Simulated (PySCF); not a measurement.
# Spin states of HAt

Unrestricted PBE0; H cc-pVTZ, At cc-pVTZ-PP with ECP60; scalar-relativistic core potentials (PySCF 2.14). Outer shells of the fragments: H 1s1; At 5d10 6s2 6p5.

Followed along the bond (rough minima from three points):

```tsv
2Ms+1	unpaired	⟨S²⟩ at the start	R at minimum (Å)	Te (eV)
1	none	0.00	1.70	0.00
3	σ ↑, π ↑	2.01	none in the scan	≤ 3.77
```

Solutions found at the starting distance of 1.745 Å, counted from the lowest of them; the search is not exhaustive and high or unbound solutions are not listed, so other states can lie among these:

| 2Ms+1 | unpaired | term | E (eV) | ⟨S²⟩ | ⟨Lz²⟩ | μ (D) |
| --- | --- | --- | --- | --- | --- | --- |
| 1 | none | ¹Σ⁺ | 0.00 | 0.00 | 0.00 | -0.12 |
| 3 | σ ↑, π ↑ | ³Π | 4.27 | 2.01 | 1.01 | 1.14 |
| 1 | σ ↓, π ↑ | mixed | 4.45 | 1.01 | 1.01 | 1.07 |
| 3 | σ ↑↑ | ³Σ⁺ | 6.41 | 2.00 | 0.00 | -0.30 |

A term symbol is given only where ⟨S²⟩ and ⟨Lz²⟩ are close to those of a pure state; real π, δ and φ orbitals otherwise mix terms. A positive dipole means H(−)At(+).

Spin–orbit coupling is left out, which matters for elements this heavy, above all for dissociation energies. Counting both spins, an empty level lies below a filled one in some of these solutions, because spin and occupation are held.

Run time: the PySCF run behind this (2 atoms in its input) took 12 s of wall time on one thread of Arm Neoverse N1. The host was shared with other jobs, which can slow a run.
